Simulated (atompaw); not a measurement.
**Reading a pseudo-wave (curium (Cm))**

Columns: radius, all-electron u(r) and pseudo u(r) of the 7p shell (level -1.16 eV) of curium in the configuration [Xe] 4f14 5d10 5f6.5 6s2 6p6 6d1.5 7s2 7p0; PBE, scalar-relativistic, PAW (atompaw) scheme, atompaw 4.2.0.5.

| r (bohr) | all-electron | pseudo |
| --- | --- | --- |
| 0.125 | 0.0442 | -0.0031 |
| 0.251 | -0.0779 | -0.0121 |
| 0.376 | 0.0133 | -0.0261 |
| 0.502 | 0.1047 | -0.0440 |
| 0.627 | 0.0996 | -0.0639 |
| 0.752 | 0.0318 | -0.0841 |
| 0.878 | -0.0518 | -0.1028 |
| 1.003 | -0.1213 | -0.1178 |
| 1.128 | -0.1667 | -0.1276 |
| 1.254 | -0.1870 | -0.1310 |
| 1.379 | -0.1855 | -0.1271 |
| 1.505 | -0.1671 | -0.1153 |
| 1.630 | -0.1368 | -0.0961 |
| 1.755 | -0.0986 | -0.0699 |
| 1.881 | -0.0555 | -0.0376 |
| 2.006 | -0.0104 | -0.0010 |
| 2.132 | 0.0353 | 0.0390 |
| 2.257 | 0.0798 | 0.0803 |
| 2.382 | 0.1226 | 0.1216 |
| 2.508 | 0.1633 | 0.1621 |
| 2.633 | 0.2011 | 0.2002 |
| 2.758 | 0.2361 | 0.2356 |
| 2.884 | 0.2684 | 0.2682 |
| 3.009 | 0.2975 | 0.2975 |
| 3.135 | 0.3240 | 0.3240 |
| 3.260 | 0.3475 | 0.3475 |

(1) How many radial nodes do the two functions have?

(2) Is the pseudo-wave norm-conserving?

Answers

(1) The all-electron 7p function has n − l − 1 = 5 (the table is too coarse to show those close to the nucleus); the pseudo-wave has 1, since 1 lower shell of the same l stays in the valence.

(2) No, it belongs to a PAW set: the norm inside the radius is not constrained, and the difference is carried by the augmentation charge.

Time and hardware: the atompaw run behind this needed 16 s on one thread (processor not recorded).
